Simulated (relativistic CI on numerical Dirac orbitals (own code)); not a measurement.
## Rn60+: sensitivity of the levels to the model

Base calculation: Dirac-Coulomb-Breit CI, orbitals from a KLI potential per configuration, model QED (radiative potential, 1s self-energy scaled to tabulated hydrogen-like ionisation energies), unscaled Slater integrals.

Configuration list (outside the closed core [Ne]): 3s²3p⁶3d⁸, 3s²3p⁵3d⁹, 3s²3p⁴3d¹⁰, 3s3p⁶3d⁹, 3p⁶3d¹⁰, 3s3p⁵3d¹⁰, 3s²3p⁶3d⁷4s, 3s²3p⁶3d⁷4p, 3s²3p⁴3d⁹4s, 3s²3p⁶3d⁷4d, 3s²3p⁴3d⁹4p, 3s²3p⁵3d⁸4s, 3s²3p⁶3d⁷4f, 3s²3p⁴3d⁹4d, 3s²3p⁵3d⁸4p, 3s3p⁵3d⁹4s, 3s²3p⁶3d⁶4s², 3s3p⁵3d⁹4p, 3s²3p⁵3d⁸4d, 3s²3p⁶3d⁶4s4p, 3s3p⁶3d⁸4s, 3s3p⁵3d⁹4d, 3s²3p⁵3d⁸4f, 3p⁶3d⁹4s, 3s²3p⁶3d⁷5s, 3s²3p⁶3d⁶4p², 3s²3p⁶3d⁶4s4d, 3s3p⁶3d⁸4p, 3s²3p⁶3d⁷5p, 3s²3p⁵3d⁷4s², 3p⁶3d⁹4p, 3s²3p⁶3d⁶4p4d, 3s²3p⁶3d⁷5d, 3s²3p⁶3d⁷5f, 3s²3p⁵3d⁷4s4p, 3p⁶3d⁹4d. Levels of other configurations are missing.

Variants: (1) P86 correlation estimate; (2) only the first 3 configurations; (3) one mean potential for all configurations. Shifts of the energy above 3s²3p⁶3d⁸ ³F4, in eV, for the lowest level and the first level of each name with at least 55 % of one term (blank where a level changes its place among those of its configuration and J or its character, or is not in the variant):

```tsv
Level	Base	Δ(1)	Δ(2)	Δ(3)
3s²3p⁶3d⁸ ³F4	0.00	0.00	0.00	0.00
3s²3p⁶3d⁸ ³F3	136.29	0.00	-0.07	+0.01
3s²3p⁶3d⁸ ¹G4	153.83	0.00	+0.01	+0.01
3s²3p⁶3d⁸ ³P1	154.92	0.00	-0.07	+0.01
3s²3p⁶3d⁸ ³F2	281.29	0.00	-0.04	+0.02
3s²3p⁵3d⁹ ³F°4	582.65	+0.34	-0.57	-0.28
3s²3p⁵3d⁹ ³D°3	614.26	+0.34	+0.26	-0.27
3s²3p⁵3d⁹ ¹P°1	627.77	+0.34	+1.28	-0.27
3s²3p⁵3d⁹ ³P°0	747.01	+0.34	+0.26	-0.27
3s²3p⁵3d⁹ ³F°3	748.92	+0.34	-0.28	-0.27
3s²3p⁴3d¹⁰ ³P2	1203.20	+0.64	+2.14	-0.38
3s²3p⁴3d¹⁰ ¹S0	1229.47	+0.64	+1.93	-0.36
3s²3p⁵3d⁹ ³F°2	1385.34	+0.34	-0.35	-0.27
3s3p⁶3d⁹ ³D3	1563.56	+0.52		-0.11
```

At this charge energies of transitions that change n are usually good to better than 1 %, and those within a shell (Δn = 0) to a few per cent.

Ionisation energy from the two ground configurations alone: base 6476.44 eV; P86 correlation estimate 6478.69 eV. The NIST ASD value (theoretical) is 6476 eV.

LS names give the leading component of a level, which can be under half, so a name can repeat, a term be missing and a line seem to break the LS rules.

Run times: 4 timed runs behind this took 0.1 to 8.9 s of wall time each, on one thread (processor not recorded).
